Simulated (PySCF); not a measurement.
**Building multiplets from coupling constants**

Atoms are numbered as in `[CH2:1]=[CH:2][CH2:3][C:4]([F:5])([F:6])[F:7]`; H(Xn) means a hydrogen on atom n. Ha(C1) is cis to C3; Hb(C1) is trans to C3.

Computational details: PBE0/pcSseg-1 with gauge-including orbitals, J: B3LYP/pcJ-1 (spin–dipole term only in couplings to heteroatoms), geometry: GFN2-xTB, in PySCF 2.14 (isolated molecule, single conformer, non-relativistic, rapidly exchanging positions averaged).

δ = σ(ref) − σ, references computed at the same level: ¹⁹F (σref 170.95) against CFCl3; TMS for ¹H (σref 31.72).

Spectrometer: 500 MHz for ¹H. First-order analysis; couplings under 1 Hz (under 4 Hz in carbon signals) are ignored, and nearly equal couplings are merged; the smaller ones broaden or split the lines further.

(1) What pattern does F5/F6/F7 show (¹⁹F)?

(2) What pattern does H(C2) show (¹H)?

(3) What pattern does H(C3) show (¹H)?

(4) What pattern does Ha(C1) show (¹H)?

Answers

(1) A triplet of doublets at δ -82.6: 8.8 Hz to H(C3) (2 × ¹H, 3 bonds away), 1.1 Hz to Hb(C1) (1 × ¹H, 5 bonds away). Lines in Hz from the centre (relative intensity): +9.3 (1), +8.2 (1), +0.6 (2), -0.6 (2), -8.2 (1), -9.3 (1). The outer lines are 18.7 Hz apart, the sum of the couplings kept, or 0.040 ppm at this field.

(2) A doublet of doublets of triplets at δ 6.24: 17.9 Hz to Ha(C1) (1 × ¹H, 3 bonds away), 11.6 Hz to Hb(C1) (1 × ¹H, 3 bonds away), 7.7 Hz to H(C3) (2 × ¹H, 3 bonds away). Lines in Hz from the centre (relative intensity): +22.4 (1), +14.8 (2), +10.8 (1), +7.0 (1), +4.5 (1), +3.1 (2), -3.1 (2), -4.5 (1), -7.0 (1), -10.8 (1), -14.8 (2), -22.4 (1). The outer lines are 44.9 Hz apart, the sum of the couplings kept, or 0.090 ppm at this field.

(3) A quartet of doublets of triplets at δ 2.88: 8.8 Hz to F5/F6/F7 (3 × ¹⁹F, 3 bonds away), 7.7 Hz to H(C2) (1 × ¹H, 3 bonds away), 1.7 Hz to Ha(C1) and Hb(C1) (2 × ¹H, 4 bonds away). Lines in Hz from the centre (relative intensity): +18.8 (1), +17.1 (2), +15.3 (1), +11.1 (1), +9.9 (3), +9.3 (2), +8.2 (6), +7.7 (1), +6.5 (3), +2.2 (3), +1.1 (3), +0.6 (6), -0.6 (6), -1.1 (3), -2.2 (3), -6.5 (3), -7.7 (1), -8.2 (6), -9.3 (2), -9.9 (3), -11.1 (1), -15.3 (1), -17.1 (2), -18.8 (1). The outer lines are 37.5 Hz apart, the sum of the couplings kept, or 0.075 ppm at this field.

(4) A doublet of triplets at δ 5.66: 17.9 Hz to H(C2) (1 × ¹H, 3 bonds away), 1.7 Hz to H(C3) (2 × ¹H, 4 bonds away). Lines in Hz from the centre (relative intensity): +10.7 (1), +8.9 (2), +7.2 (1), -7.2 (1), -8.9 (2), -10.7 (1). The outer lines are 21.3 Hz apart, the sum of the couplings kept, or 0.043 ppm at this field.

Unscaled 3J(H,H) at this level run about 10 % above measured values. Couplings across =CH–CH2 type bonds come from one rotamer and its mirror image, and can be 1–2 Hz further off.

Wall-clock times with 12 atoms in the input: PBE0/pcSseg-1 NMR shielding, 13 s; B3LYP/pcJ-1 indirect spin-spin coupling, 47 s. They ran on one thread (processor not recorded). This isn't a like-for-like benchmark.
